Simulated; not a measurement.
Question: Species: Og. Configuration: [Rn] 5f14 6d10 7s1.5 7p6 7d0.5 (fractional occupations, a model configuration). All-electron calculation, scalar-relativistic Kohn-Sham, XLYP, spin-unpolarised, spherical densities, point nucleus. Program: a radial shooting solver on a logarithmic mesh with Libxc functionals. Some entries of the table are withheld. Estimate them.

orbital  occ.  eigenvalue (Ry)  <r> (bohr)
1s          2        -16617.97    0.008640
2s          2        -3486.152     0.03654
2p          6        -2464.226     0.03877
3s          2        -946.2959     0.09657
3p          6        -676.6921      0.1093
3d         10        -539.5030      0.1015
4s          2        -278.9140      0.2063
4p          6        -192.3200      0.2386
4d         10        -140.2818      0.2470
4f         14        -94.20135      0.2331
5s          2        -77.50105      0.4034
5p          6        -48.38229      0.4782
5d         10        -29.01220      0.5354
6s          2        -16.91360         (1)
5f         14        -11.61461      0.6114
6p          6         -8.47380       1.000
6d         10         -2.89213       1.296
7s        1.5         -2.33094       1.757
7p          6         -0.69396       2.615
7d        0.5              (2)       10.82

Answer: 
(1) 6s <r> (bohr): 0.7952
(2) 7d eigenvalue (Ry): -0.02406

Timing: the run behind this took 0.33 s (wall time) on one thread (processor not recorded).
